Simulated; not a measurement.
Values are calculated unless marked as measured or tabulated.
Isoelectronic series with 16 electrons, each ion in its NIST ground configuration. Code: a radial shooting solver on a logarithmic mesh with Libxc functionals. Model: scalar-relativistic Kohn-Sham, r2SCAN, spin-polarised, spherical densities, finite nucleus; open shells are filled with parallel spins first (spin-orbit coupling, left out, can overturn this in heavy ions); meta-GGA in the generalised Kohn-Sham scheme; Fermi nuclear charge, rms radius of each element as measured or else 0.836 A^(1/3) + 0.57 fm. Total energies (hartree) and mean radii <r> (bohr):

ion    configuration  E (hartree)  3p down   3p up  3s down   3s up
S       [Ne] 3s2 3p4   -399.21809    2.120   2.028    1.722   1.698
Sc5+    [Ne] 3s2 3p4   -756.53391    1.061   1.050    1.016   1.008
Fe10+   [Ne] 3s2 3p4  -1233.90133   0.7319  0.7276   0.7271  0.7230
Ga15+   [Ne] 3s2 3p4  -1832.86148   0.5612  0.5588   0.5671  0.5645
Kr20+   [Ne] 3s2 3p4  -2555.62239   0.4554  0.4538   0.4644  0.4627
Nb25+   [Ne] 3s2 3p4  -3404.95737   0.3830  0.3819   0.3926  0.3914
Pd30+   [Ne] 3s2 3p4  -4384.22763   0.3302  0.3294   0.3394  0.3385
Sb35+   [Ne] 3s2 3p4  -5497.45348   0.2899  0.2893   0.2983  0.2976
Ba40+   [Ne] 3s2 3p4   -6749.3889   0.2581  0.2576   0.2654  0.2648
Pm45+   [Ne] 3s2 3p4   -8145.6496   0.2323  0.2319   0.2385  0.2380
Dy50+   [Ne] 3s2 3p4   -9692.7962   0.2110  0.2107   0.2159  0.2156
Lu55+   [Ne] 3s2 3p4  -11398.6832   0.1930  0.1927   0.1968  0.1965
Os60+   [Ne] 3s2 3p4  -13272.6150   0.1776  0.1774   0.1802  0.1800
Tl65+   [Ne] 3s2 3p4  -15325.5636   0.1642  0.1641   0.1656  0.1655
Rn70+   [Ne] 3s2 3p4  -17570.4178   0.1526  0.1524   0.1528  0.1526
Pa75+   [Ne] 3s2 3p4  -20023.9910   0.1422  0.1421   0.1412  0.1411

Time and hardware: 16 timed runs behind this needed 0.07 to 0.12 s of wall time each (median 0.09 s), on one thread (processor not recorded).
